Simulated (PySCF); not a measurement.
Someone meant to run PySCF with B3LYP/def2-SVP on CdI$_{2}$, charge +1, doublet, geometry from GFN2-xTB (such geometries of metal compounds can be far from the true shape) (a state made from the parent by changing its charge; the spin is typed, not shown lowest) (core potentials on Cd, I).

Here is a job for PySCF.
```python
from pyscf import gto, scf, dft

mol = gto.M(
    atom='''
Cd   -0.02135930    0.00986032    0.01528230
I    -0.24305620    2.07466686   -1.70162621
I     0.26240047   -2.08359696    1.68778564
''',
    basis='def2-svp',
    ecp={'Cd': 'def2-svp', 'I': 'def2-svp'},
    spin=1,
    verbose=3,
)

mf = dft.UKS(mol)
mf.xc = 'b3lyp'
mf.kernel()
mf.analyze()
```

Output, abridged:

```
Traceback (most recent call last):
  File "input.py", line 3, in <module>
  File "site-packages/pyscf/gto/mole.py", line 119, in M
  File "site-packages/pyscf/gto/mole.py", line 2604, in build
  File "site-packages/pyscf/gto/mole.py", line 2392, in nelec
RuntimeError: Electron number 70 and spin 1 are not consistent
Note mol.spin = 2S = Nalpha - Nbeta, not 2S+1
```

Q: Find the mistake and give the fix.

A: The charge was left out. The run stops with an error: `RuntimeError: Electron number 70 and spin 1 are not consistent`. Mend: charge=1.
```diff
     ecp={'Cd': 'def2-svp', 'I': 'def2-svp'},
+    charge=1,
     spin=1,
```
The mended run converges to -763.13863 Eh.
